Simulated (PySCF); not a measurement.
**Steps of a relaxation of [Tl(OCH3)2]+**

[Tl(OCH3)2]+ (singlet; a saddle point, relaxed within its symmetry). PySCF 2.14.0, RKS PBE0, Tl def2-SVP with ECP60, O def2-SVP, C def2-SVP, H def2-SVP; non-relativistic Hamiltonian with scalar-relativistic core potentials where named; density fitting; no spin-orbit coupling. Origin of the start: template. Columns: position (Å) and force (eV/Å). Energies are counted from the last step; some of the 24 steps are shown. Forces carry noise of the integration grid, about 0.01 to 0.03 eV/Å.

Run from Python with OMP_NUM_THREADS=2. Where DIIS fails, smearing, a level shift and second-order steps follow.
It took 110 s on 2 threads of Arm Neoverse V2, with other jobs on the host, from the converged density of the start.

```xyz
11
step 0  E = 2.176 eV
Tl    0.0000    0.0000   -0.2460     0.00    0.00   -1.01
O     1.7098    0.0000    0.5192     0.70    0.00    1.39
C     2.9968    0.0000    1.0952     0.56    0.00   -0.96
H     3.7482    0.0000    0.3055     0.44    0.00   -0.10
H     3.1185    0.8900    1.7127    -0.13    0.42    0.08
H     3.1185   -0.8900    1.7127    -0.13   -0.42    0.08
O    -1.7098    0.0000    0.5192    -0.70    0.00    1.39
C    -2.9968    0.0000    1.0952    -0.56    0.00   -0.96
H    -3.7482    0.0000    0.3055    -0.44    0.00   -0.10
H    -3.1185   -0.8900    1.7127     0.13   -0.42    0.08
H    -3.1185    0.8900    1.7127     0.13    0.42    0.08
```

```xyz
11
step 8  E = 0.536 eV
Tl    0.0000    0.0000    0.2668     0.00    0.00    0.29
O     1.7657    0.0000    1.2749     0.58    0.00    0.13
C     3.1451    0.0000    1.0104    -0.17    0.00   -0.65
H     3.4003    0.0000   -0.0698    -0.08    0.00    0.14
H     3.5972    0.9054    1.4367    -0.06    0.18    0.11
H     3.5972   -0.9054    1.4367    -0.06   -0.18    0.11
O    -1.7657    0.0000    1.2749    -0.58    0.00    0.13
C    -3.1451    0.0000    1.0104     0.17    0.00   -0.65
H    -3.4003    0.0000   -0.0698     0.08    0.00    0.14
H    -3.5972   -0.9054    1.4367     0.06   -0.18    0.11
H    -3.5972    0.9054    1.4367     0.06    0.18    0.11
```

```xyz
11
step 15  E = 0.062 eV
Tl    0.0000    0.0000    1.2640     0.00    0.00    0.02
O     1.9547    0.0000    1.7033    -0.06    0.00    0.00
C     3.1076    0.0000    0.8686     0.01    0.00   -0.09
H     2.9125    0.0000   -0.2204    -0.06    0.00    0.21
H     3.6864    0.9052    1.1194    -0.04   -0.05   -0.07
H     3.6864   -0.9052    1.1194    -0.04    0.05   -0.07
O    -1.9547    0.0000    1.7033     0.06    0.00    0.00
C    -3.1076    0.0000    0.8686    -0.01    0.00   -0.09
H    -2.9125    0.0000   -0.2204     0.06    0.00    0.21
H    -3.6864   -0.9052    1.1194     0.04    0.05   -0.07
H    -3.6864    0.9052    1.1194     0.04   -0.05   -0.07
```

Q: Where does the relaxation end?

A: It converges at step 23 in C2v:
```xyz
11
step 23  E = 0
Tl    0.0000    0.0000    1.6216
O     1.9746    0.0000    1.8809
C     2.9411    0.0000    0.8273
H     2.5154    0.0000   -0.1871
H     3.5588    0.9035    0.9452
H     3.5588   -0.9035    0.9452
O    -1.9746    0.0000    1.8809
C    -2.9411    0.0000    0.8273
H    -2.5154    0.0000   -0.1871
H    -3.5588   -0.9035    0.9452
H    -3.5588    0.9035    0.9452
```

Q: How did the contacts change?

A: 
```csv
contact,start (Å),end (Å)
Tl1–O2 (OCH3),1.873,1.992
Tl1–O7 (OCH3),1.873,1.992
```
